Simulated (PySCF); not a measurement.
# Trend along the halogens: MI molecules

PBE0 with triple-zeta basis sets in PySCF, for the lowest determinant that a PBE0 search found; no spin–orbit coupling. De refers to high-spin ground-configuration atoms. A positive dipole means M(−)I(+).

```csv
M,basis,state (unpaired electrons),Re (Å),ωe (cm⁻¹),De (eV),μ (D)
F,def2-TZVPP,singlet (closed shell),1.904,636,2.86,1.91
Cl,def2-TZVPP,singlet (closed shell),2.312,401,2.40,1.13
Br,x2c-TZVPPall,singlet (closed shell),2.464,280,2.17,0.63
I,x2c-TZVPPall,singlet (closed shell),2.663,225,2.01,n/a
At,def2-TZVPP,singlet (closed shell),2.746,195,1.94,-0.67
```

Problem. By what factor does the bond length vary along the series?

Solution. At PBE0 it runs from 1.904 Å (IF) to 2.746 Å (AtI), a factor of 1.44.

The rows differ in basis set, which adds steps of its own.

Down a group the atoms grow and get heavier, so bonds lengthen and wavenumbers fall; this series shows no clear exception.

Spin–orbit coupling is left out, which matters for elements this heavy, above all for dissociation energies.
